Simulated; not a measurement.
Bh III, configuration [Rn] 5f14 6d3.5 7s1 6f0.5 (fractional occupations, a model configuration). Method: Dirac Kohn-Sham, exchange-only PBE, spin-unpolarised, spherical densities, finite nucleus; open shells fill j = l - 1/2 first; Fermi nuclear charge, rms radius 5.97 fm (estimated from 0.836 A^(1/3) + 0.57 fm); computed with a radial shooting solver on a logarithmic mesh with Libxc functionals.

Normalised radial functions P(r) = r R(r) (large component), r in bohr:

```
   r/bohr * 5f5/2, o 6f5/2 (the largest magnitude, 1.22, reaches the edge; | marks zero, & curves that meet)
 0.001804                             &
 0.002134                             &
 0.002524                             &
  0.00301                             &
 0.003561                             &
 0.004212                             &
 0.004983                             &
 0.005894                             &
 0.006973                             &
 0.008248                             &
 0.009757                             &
  0.01154                             &
  0.01365                             &
  0.01615                             &
  0.01911                             &
   0.0226                             &
  0.02673                             &
  0.03163                             &
  0.03741                             o*
  0.04426                             o*
  0.05235                             o *
  0.06193                             o  *
  0.07326                             o    *
  0.08666                             o      *
   0.1033                             |o       *
   0.1222                             |o          *
   0.1446                             |o            *
   0.1711                             |o             *
   0.2023                             |o            *
   0.2394                             |o          *
   0.2831                             o     *
   0.3349                           * o
   0.3962                   *        o|
   0.4687          *                 o|
   0.5544     *                     o |
   0.6559  *                        o |
   0.7759   *                        o|
   0.9178      *                     o|
    1.086           *                 o
    1.284                *            |o
    1.519                     *       | o
    1.797                        *    |  o
    2.126                          *  |    o
    2.515                            *|     o
    2.975                            *|      o
    3.547                             *        o
    4.196                             *         o
    4.964                             *         o
    5.872                             *        o
    6.946                             *       o
    8.217                             *     o
     9.72                             *   o
     11.5                             * o
     13.6                             *o
    16.09                             &
    19.03                             &
```

5f5/2: eigenvalue -57.598 eV, 1 radial node at r = 0.324 bohr, <r> = 0.821 bohr, 90 % of the charge inside 1.26 bohr. 6f5/2: eigenvalue -5.537 eV, 2 radial nodes at r = 0.319, 1.10 bohr, <r> = 5.68 bohr, 90 % of the charge inside 8.60 bohr.

Cost: the run behind this took 0.22 s of wall time on one thread of Arm Neoverse V2. The host was shared with other jobs.
